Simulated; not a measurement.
Input (RPA@PBE/cc-pVTZ):

Input:
```yaml
crystal:
  periodic: [false, false, false]
  atoms:
    - {symbol: C, position_ang: [-1.86022533, 0.13235046, -0.03896385]}
    - {symbol: C, position_ang: [-1.18939711, -1.23621675, 0.08106605]}
    - {symbol: C, position_ang: [0.20747853, -1.11715735, 0.69852570]}
    - {symbol: C, position_ang: [1.03061504, -0.07649461, 0.01370482]}
    - {symbol: C, position_ang: [0.39570747, 1.24846777, -0.25252696]}
    - {symbol: C, position_ang: [-1.00362491, 1.09853250, -0.85757358]}
    - {symbol: N, position_ang: [2.39361630, -0.05723220, 0.33137802]}
    - {symbol: H, position_ang: [-2.01582851, 0.54776923, 0.96354220]}
    - {symbol: H, position_ang: [-2.84919193, 0.02874722, -0.49239676]}
    - {symbol: H, position_ang: [-1.80462092, -1.90982034, 0.68251932]}
    - {symbol: H, position_ang: [-1.10562049, -1.68228394, -0.91482477]}
    - {symbol: H, position_ang: [0.71788278, -2.08617342, 0.66970373]}
    - {symbol: H, position_ang: [0.10038923, -0.86583896, 1.77021986]}
    - {symbol: H, position_ang: [0.31424116, 1.82181091, 0.68970354]}
    - {symbol: H, position_ang: [1.03102980, 1.84939795, -0.91251469]}
    - {symbol: H, position_ang: [-0.91453132, 0.71928795, -1.88032912]}
    - {symbol: H, position_ang: [-1.48745301, 2.07628480, -0.92001520]}
    - {symbol: H, position_ang: [2.94888315, 0.57330655, -0.23030121]}
    - {symbol: H, position_ang: [2.82618385, -0.96875465, 0.38965392]}
basis:
  gaussian:
    orbitals: cc-pVTZ
hamiltonian:
  xc: pbe
magnetization: {spin_polarized: true, initial_magnetization: 1}
correlation: {method: rpa, electrons: outside_noble_gas}
```

End of the output:

```
integrals: 1.73 GiB planned
2142 factors; integrals over basis functions are off by at most 1.1e-3 eV
0.52 GiB of the device are held for the grids
2.70 GiB of device memory are held for the factors and their scratch space
mean field: 3.44 GiB planned
mean field evaluation 1: about -7876.4438 eV, gradient 6.9e1 eV
mean field evaluation 2: about -7876.4159 eV, gradient 6.9e1 eV
mean field evaluation 4: about -7897.3874 eV, gradient 1.8e1 eV
mean field evaluation 8: about -7898.9233 eV, gradient 3.6e-1 eV
mean field evaluation 16: about -7898.9213 eV, gradient 5.0e-4 eV
mean field -7898.92126774 eV, -290.2800025082 hartree, gradient 3.4e-6 eV, S^2 0.752743; 0 other end points of the search recorded, 0 dependent functions left out
7 core orbitals not correlated
reference -7854.42683290 eV, -288.6448621872 hartree; 21, 20 occupied and 350, 351 virtual orbitals, 2142 factors
Total energy: -7909.45298650 eV, -290.6670360341 hartree
```

It need not be the lowest isomer of its formula.
